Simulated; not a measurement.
Excited configurations of Th89+: one electron is placed in a higher orbital outside the bare nucleus. The ground configuration is 1s1. Method: scalar-relativistic Kohn-Sham, PBEsol, spin-polarised, spherical densities, finite nucleus; open shells are filled with parallel spins first (spin-orbit coupling, left out, can overturn this in heavy ions); Fermi nuclear charge, rms radius 5.7848 fm; computed with a radial shooting solver on a logarithmic mesh with Libxc functionals. Excitation = E - E(ground); binding = E(ion) - E, where the ion is the core of charge +90; n* = 90/sqrt(2 binding) in atomic units. These energies are relativistic, and a one-electron ion of charge +90 with no core already has n* below n in this formula (scalar-relativistic equation, point nucleus: 2s 1.843, 4s 3.797, 4p 3.895, 4d 3.954, 4f 3.979, 5p 4.887, 5f 4.970, 6p 5.881, 6d 5.940, 6f 5.965, 7p 6.877). The quantum defect is therefore taken as that value minus n*, so that it holds no relativistic shift of the bare ion.

outer orbital  excitation (eV)  binding (eV)  quantum defect  eigenvalue (eV)
2s                       93025         32429          0.000           -32274
4s                      117805        7649.4           0.001          -7615.0
4p                      118185        7269.4           0.002          -7234.8
4d                      118399        7054.8           0.001          -7017.3
4f                      118493        6960.5          0.000          -6915.8
5p                      120834        4620.3           0.003          -4599.2
5f                      120990        4464.0           0.002          -4439.5
6p                      122263        3190.9           0.005          -3176.7
6d                      122326        3128.2           0.004          -3113.6
6f                      122353        3101.2           0.004          -3085.5
7p                      123120        2334.2           0.006          -2324.0

The Delta-SCF ionisation energy is 125454 eV (NIST Atomic Spectra Database: 125250 eV, theoretical). Self-interaction in the functional shifts the binding energies and quantum defects, so they are the method's values and not measured ones.

Run times: 12 timed runs behind this took 0.01 to 0.03 s of wall time each (median 0.02 s), on one thread (processor not recorded).
